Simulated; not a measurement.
`F[CH2][AlH][SiH3]` + NH₃ → `[NH2][AlH][SiH3]` + `CF`  (ligand exchange at the Al–C bond)

Isolated molecules relaxed with PBE0-D4/def2-TZVP; ΔE leaves out vibrations. CBS: MP2 limit from def2 TZ/QZ plus the TZ coupled-cluster correction, frozen cores. This one scheme is used for every species. Each species was taken in one conformer, which may not be the lowest.

```json
{"species": "`F[CH2][AlH][SiH3]`", "CCSD(T)/def2-SVP energy (Eh)": "-671.88926"}
{"species": "NH₃", "CCSD(T)/def2-SVP energy (Eh)": "-56.35487"}
{"species": "`[NH2][AlH][SiH3]`", "CCSD(T)/def2-SVP energy (Eh)": "-589.00575"}
{"species": "`CF`", "CCSD(T)/def2-SVP energy (Eh)": "-139.28923"}
```

(1) Work out ΔE.

(2) What do rigid-rotor, harmonic-oscillator terms from PBE0-D4/def2-TZVP frequencies (298.15 K, 1 bar) make of the CCSD(T)/CBS value? (An estimate is asked.)

Largest T1 diagnostic among the species: 0.013.

Results:

(1) ΔE = (-589.00575) + (-139.28923) − (-671.88926) − (-56.35487) = -0.05085 Eh = -31.9 kcal/mol. CCSD(T)/CBS gives -29.7 kcal/mol.

(2) The calculation gave: ΔZPE = +1.3 kcal/mol, ΔH = -29.0 kcal/mol, ΔS = -8 J/(mol·K), ΔG = -28.5 kcal/mol. Modes under 50 cm⁻¹ make the entropy rough.

Leaving LDA and LC-ωPBE aside and taking each functional with its dispersion term where it has one, the values, not all of them listed here, spread over 3.2 kcal/mol, from BHLYP-D4 to revPBE-D4. LDA lies −0.9 kcal/mol from PBE without D4. At CCSD(T), def2-SVP lies −2.2 kcal/mol from the extrapolated value and def2-TZVPP −0.5 kcal/mol.

Wall times of runs on species here (4 to 10 atoms): CCSD(T)/def2-SVP single point (4 runs), 0.25 to 3.6 s each; PBE-D4/def2-TZVPP single point (4 runs), 0.7 to 3.3 s each; LC-wPBE/def2-TZVPP single point (3 runs), 0.75 to 3.7 s each; PBE0-D4/def2-TZVP vibrational analysis (4 runs), 7.5 s to 2.8 min each. They ran on 2 threads of various AMD EPYC and Arm Neoverse processors (where recorded). Some hosts were shared with other jobs. The program was a development build.
